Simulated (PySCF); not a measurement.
Cl$_{3}$Fe (SMILES [Cl][Fe]([Cl])[Cl]), sextet, geometry from GFN2-xTB (such geometries of metal compounds can be far from the true shape); M062X/6-31G in PySCF.

This input is right and runs as meant.

Here is a job for PySCF.
```python
from pyscf import gto, scf, dft

mol = gto.M(
    atom='''
Fe   -0.090619   -0.360170   -0.204027
Cl    1.972420   -0.043488   -0.350614
Cl   -0.676963   -0.590220    1.791263
Cl   -1.156863    1.184556   -1.128609
''',
    basis='6-31g',
    charge=0,
    spin=5,
    verbose=4,
)

mf = dft.UKS(mol)
mf.xc = 'm062x'
mf.kernel()
```

It converges to -2644.05184 Eh.

Edit:
```diff
     spin=5,
+    max_memory=4,
 )
```

### Question
What does the program do after this edit?

### Answer
max_memory was typed in GB, but PySCF reads MB. The program accepts it and gives the same energy as the correct input, -2644.05184 Eh, so here the slip leaves the result unchanged, but the run is markedly slower with so little memory allowed.

Edit:
```diff
-mf = dft.UKS(mol)
+mf = dft.RKS(mol)
 mf.xc = 'm062x'
```

### Question
What does the program do after this edit?

### Answer
A restricted method was typed for an open shell. PySCF runs it as restricted open-shell Kohn-Sham (ROKS), which here doesn't converge within the default limit of 50 cycles: `SCF not converged.`

Edit:
```diff
 mf = dft.UKS(mol)
-mf.xc = 'm062x'
+mf.XC = 'm062x'
 mf.kernel()
```

### Question
What happens when this is run?

### Answer
The functional was set on a name that is no attribute, so the default LDA ran. The run ends without an error, but with the wrong result: -2637.28990 Eh against -2644.05184 Eh for the correct input (6.76 Eh). Signs: functional in use LDA,VWN in place of m062x; <S^2> 8.75 in place of 8.76.
